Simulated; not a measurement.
C2H5AlOS can be A, `C=[C](S)[AlH][OH]`, or B, `[CH3][AlH][C](=O)S`.

Gas-phase electronic energies from the program, PBE0-D4/def2-TZVP geometries. CCSD(T)/CBS is the MP2 limit (def2-TZVPP, def2-QZVPP) plus CCSD(T) − MP2 in def2-TZVPP, frozen cores. Functionals use def2-TZVPP. B3LYP here is the variant with VWN-RPA as its local correlation; programs differ in this. One conformer a species, not always the lowest.

Q: Which isomer does CCSD(T)/CBS put lower? Give the gap. (An estimate is asked.)

A: the program gave: A, by 31.0 kcal/mol.

Q: Give E(B) − E(A) in kcal/mol with PBE-D4, HF/def2-TZVPP, B2PLYP, CCSD(T)/def2-TZVPP, r2SCAN-D4, B3LYP-D4, CCSD/def2-TZVPP. (Best estimate.)

A: Computed: PBE-D4 23.1, HF/def2-TZVPP 31.9, B2PLYP 28.5, CCSD(T)/def2-TZVPP 30.0, r2SCAN-D4 26.3, B3LYP-D4 27.4, CCSD/def2-TZVPP 31.2. None reverses the order clearly.

Largest T1 diagnostic: 0.016.

From PBE to PBE0 (25 % exact exchange), in def2-TZVPP and without D4, E(B) − E(A) moves by +3.6 kcal/mol.

Wall times of runs on species here (10 atoms): PBE-D4/def2-TZVPP single point (2 runs), 2.4 to 2.5 s each; PBE0-D4/def2-TZVP vibrational analysis, 2.4 min. They ran on 4 threads of Arm Neoverse V1 or Intel Xeon at 2.8 GHz. The hosts were shared, so the times are rough. The program was a development build.
